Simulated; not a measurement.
`F[CH2][InH2]` + `N=C=O` → `O=C=[N][InH2]` + `CF` at 298.15 K and 1 bar (ligand exchange at the In–C bond).

Program: an electronic-structure code. Geometries: PBE0-D4/def2-TZVP. ΔE: electronic, gas phase. CCSD(T)/CBS adds triple-zeta CCSD(T) − MP2 to the extrapolated MP2 energy (def2 sets, frozen cores). This one scheme is used for every species. Elements past krypton have def2 core potentials. For In outer-core shells are correlated without core-valence functions, which leaves a few kJ/mol of doubt a bond. Each species was taken in one conformer, which may not be the lowest.

```json
{"species": "`F[CH2][InH2]`", "CCSD(T)/CBS energy (Eh)": "-330.00580", "H − E (kJ/mol)": "121.8", "S (J/(mol·K))": "314.4"}
{"species": "`N=C=O`", "CCSD(T)/CBS energy (Eh)": "-168.51995", "H − E (kJ/mol)": "67.5", "S (J/(mol·K))": "238.3"}
{"species": "`O=C=[N][InH2]`", "CCSD(T)/CBS energy (Eh)": "-358.93890", "H − E (kJ/mol)": "82.8", "S (J/(mol·K))": "328.2"}
{"species": "`CF`", "CCSD(T)/CBS energy (Eh)": "-139.63461", "H − E (kJ/mol)": "113.4", "S (J/(mol·K))": "222.6"}
```

H − E and S are ideal-gas, rigid-rotor, harmonic terms from PBE0-D4/def2-TZVP, for one conformer and one mirror image of each species. 1 Eh = 2625.50 kJ/mol, R = 8.31446 J/(mol·K).

Q: By hand: ΔE, ΔH, ΔS and ΔG.

A: ΔE = (-358.93890) + (-139.63461) − (-330.00580) − (-168.51995) = -0.04776 Eh = -125.4 kJ/mol. Δ(H − E) = 82.8 + 113.4 − 121.8 − 67.5 = 6.9, so ΔH = -118.5 kJ/mol. ΔS = 328.2 + 222.6 − 314.4 − 238.3 = -1.9 J/(mol·K). ΔG = -118.5 − 298.15 × (-1.9)/1000 = -117.9 kJ/mol.

Q: By hand: the equilibrium constant, and the temperature at which ΔG would vanish if ΔH and ΔS stayed fixed.

A: log₁₀ K = −ΔG/(RT ln 10) = 20.7. ΔG = 0 at ΔH/ΔS = 62368 K, far beyond where these terms or the molecules hold.

The number of gas molecules stays the same, so ΔS is small and ΔH decides. A doubt of 5 kJ/mol in ΔE shifts log₁₀ K by 0.9 here. Other conformers and mirror images would add mixing entropy, several J/(mol·K) or more a flexible species. These are equilibria of isolated gas molecules and say nothing of rates. Largest T1 diagnostic: 0.018 (customary marks: 0.02 for closed shells, 0.045 for open ones).

Wall-clock times of runs on species here (4 to 7 atoms): PBE0-D4/def2-TZVP relaxation (4 runs), 4.2 to 48 s each; PBE0-D4/def2-TZVP vibrational analysis (4 runs), 7.5 s to 1.8 min each. They ran on 2 to 4 threads of Intel Xeon 6975P-C or Intel Xeon at 2.7 GHz (where recorded). Some hosts were shared with other jobs. The program was a development build.
